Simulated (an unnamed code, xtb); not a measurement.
**Ranking isomers of CHAlCuP**

3 gas-phase structures of CHAlCuP, found in a search over its isomers (lower ones may exist). Each was relaxed with GFN2-xTB:

A. a singlet given by its coordinates
B. `P#[C][AlH][Cu]`, a singlet
C. a singlet given by its coordinates

A (Å):

```yaml
atoms:
  - { symbol: C, position_ang: [-0.9048, 0.6684, -1.0246] }
  - { symbol: Al, position_ang: [-0.3217, 1.2610, 0.7589] }
  - { symbol: Cu, position_ang: [0.7559, -0.8045, 0.9452] }
  - { symbol: P, position_ang: [-0.2238, -0.8717, -1.1375] }
  - { symbol: H, position_ang: [-1.4817, 0.9956, -1.8903] }
```

Close contacts (Å): C1–Al2 1.97, C1–P4 1.69, Al2–Cu3 2.34, Cu3–P4 2.30, C1–H5 1.09.

C (Å):

```xyz
5

C    -2.8316    1.0148    1.1797
Al   -3.9325   -0.5485    1.4559
Cu   -4.8108   -2.1826    2.8559
P    -3.4710    0.6874   -0.4263
H    -2.1613    1.8664    1.3128
```

Close contacts (Å): C1–Al2 1.93, C1–P4 1.76, Al2–Cu3 2.32, Al2–P4 2.30, C1–H5 1.09.

**Question.** Estimate their order in r2SCAN-D4/def2-SVP//GFN2-xTB energy at these geometries, lowest first.

**Answer.** Calculated order at r2SCAN-D4/def2-SVP//GFN2-xTB: A (0.000), C (0.649), B (0.925) eV.

Energies above the lowest of each column, in eV; the last columns are at r2SCAN-D4/def2-SVP geometries:

| structure | GFN2-xTB | HF/STO-3G | r2SCAN-D4/def2-SVP//GFN2-xTB | r2SCAN-D4/def2-SVP | CCSD(T)/def2-TZVP |
| --- | --- | --- | --- | --- | --- |
| A | 0.686 | 0.000 | 0.000 | 0.000 | 0.000 |
| C | 0.724 | 1.275 | 0.649 | 0.618 | 0.371 |
| B | 0.000 | 0.563 | 0.925 | 0.908 | 0.470 |

CCSD(T)/def2-TZVP puts A lowest; GFN2-xTB picks B. Large T1 diagnostics make some coupled-cluster values less sure.

Programs: unnamed code, xtb 6.7.1.

Wall time of the runs with 5 atoms in the input: unnamed code (15 runs), 1.6 to 59 s each. They ran on 2 threads of Arm Neoverse V1. Each time covers all that its run computed. The hosts were shared with other jobs. The unnamed code was a development build.
